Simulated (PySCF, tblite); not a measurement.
Isomers of [C4H12PSi]- (charge -1). Computed values, GFN2-xTB/tblite, gas phase, harmonic and unscaled. The method is semi-empirical: single wavenumbers can be off by several per cent or more. Modes of hydrogen on phosphorus and silicon can be 10 to 20 % off. One conformer each.

Electronic energies: PBE0/pcSseg-1 single points on the GFN2-xTB geometries (PySCF, gas phase).

```tsv
SMILES	electronic energy, lowest = 0 (kcal/mol)
CCC[P-]C[SiH3]	26.6
CCCC[P-][SiH3]	6.2
C[Si](C)(C)C[PH-]	0.0
```

Question: How do GFN2-xTB zero-point energies change the relative energies?

Answer: 
```json
{"SMILES": "C[Si](C)(C)C[PH-]", "ZPE (kcal/mol)": "91.1", "of it from modes above 1550 cm⁻¹": "50.6", "electronic (kcal/mol)": "0.0", "with ZPE, lowest = 0 (kcal/mol)": "0.0", "lowest mode (cm⁻¹)": "46", "rings": "0"}
{"SMILES": "CCCC[P-][SiH3]", "ZPE (kcal/mol)": "90.8", "of it from modes above 1550 cm⁻¹": "46.9", "electronic (kcal/mol)": "6.2", "with ZPE, lowest = 0 (kcal/mol)": "6.0", "lowest mode (cm⁻¹)": "42", "rings": "0"}
{"SMILES": "CCC[P-]C[SiH3]", "ZPE (kcal/mol)": "89.1", "of it from modes above 1550 cm⁻¹": "46.8", "electronic (kcal/mol)": "26.6", "with ZPE, lowest = 0 (kcal/mol)": "24.6", "lowest mode (cm⁻¹)": "35", "rings": "0"}
```

The zero-point energies span 2.0 kcal/mol, from `CCC[P-]C[SiH3]` to `C[Si](C)(C)C[PH-]`. The order is unchanged.

Question: And how do the electronic energies of GFN2-xTB itself compare?

Answer: `C[Si](C)(C)C[PH-]` 34.8; `CCCC[P-][SiH3]` 0.0; `CCC[P-]C[SiH3]` 22.7 kcal/mol, lowest = 0. Against the energies above, taken from the same isomer `C[Si](C)(C)C[PH-]`, the largest difference is 41.0 kcal/mol.

Question: What do entropy and thermal enthalpy add at 298.15 K and 1 bar (rigid rotor, harmonic oscillator, one conformer each)?

Answer: 
| SMILES | point group | symmetry number | S (cal/(mol K)) | H − H(0) (kcal/mol) | ZPE + H − H(0) − TS (kcal/mol) |
| --- | --- | --- | --- | --- | --- |
| C[Si](C)(C)C[PH-] | C1 | 1 | 104.1 | 7.70 | 67.7 |
| CCCC[P-][SiH3] | Cs | 1 | 98.0 | 6.73 | 68.4 |
| CCC[P-]C[SiH3] | Cs | 1 | 100.2 | 6.96 | 66.2 |

Wall time of the runs with 18 atoms in the input: PBE0/pcSseg-1 NMR shielding in PySCF (3 runs), 19 to 26 s each. They ran on one thread of various AMD EPYC and Arm Neoverse processors. The hosts were shared, so the times are rough.
